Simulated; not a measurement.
All-electron atom: Fr LXII in [Ne] 3s1 3p6 3d9 (not the ground configuration). Calculated with a radial shooting solver on a logarithmic mesh with Libxc functionals: scalar-relativistic Kohn-Sham, exchange-only PBE, spin-polarised, spherical densities, point nucleus; open shells are filled with parallel spins first (spin-orbit coupling, left out, can overturn this in heavy ions).

Normalised radial functions P(r) = r R(r), r in bohr:

```
   r/bohr * 3d up (the largest magnitude, 2.75, reaches the edge; | marks zero)
 0.001523 *
 0.001703 *
  0.00189 *
 0.002114 *
 0.002346 *
 0.002624 *
 0.002911 *
 0.003256 *
 0.003613 *
 0.004042 *
 0.004485 *
 0.005016 *
 0.005566 *
 0.006225 *
 0.006908 *
 0.007726 *
 0.008573 *
 0.009589 |*
  0.01064 |*
   0.0119 |*
  0.01321 |*
  0.01477 | *
  0.01639 |  *
  0.01833 |  *
  0.02034 |   *
  0.02275 |    *
  0.02525 |      *
  0.02824 |        *
  0.03133 |          *
  0.03505 |            *
  0.03889 |               *
  0.04349 |                   *
  0.04826 |                       *
  0.05398 |                            *
   0.0599 |                                *
    0.067 |                                     *
  0.07434 |                                          *
  0.08315 |                                              *
  0.09226 |                                                  *
   0.1032 |                                                     *
   0.1145 |                                                      *
   0.1281 |                                                      *
   0.1421 |                                                    *
    0.159 |                                                *
   0.1764 |                                          *
   0.1973 |                                    *
   0.2189 |                             *
   0.2448 |                      *
   0.2717 |               *
   0.3039 |          *
   0.3372 |      *
   0.3771 |   *
   0.4185 | *
   0.4681 |*
   0.5194 *
```

3d up: eigenvalue -6670.6 eV, 0 radial nodes, <r> = 0.142 bohr, 90 % of the charge inside 0.217 bohr.

Timing: the calculation behind this needed 0.19 s of wall time on one thread (processor not recorded).
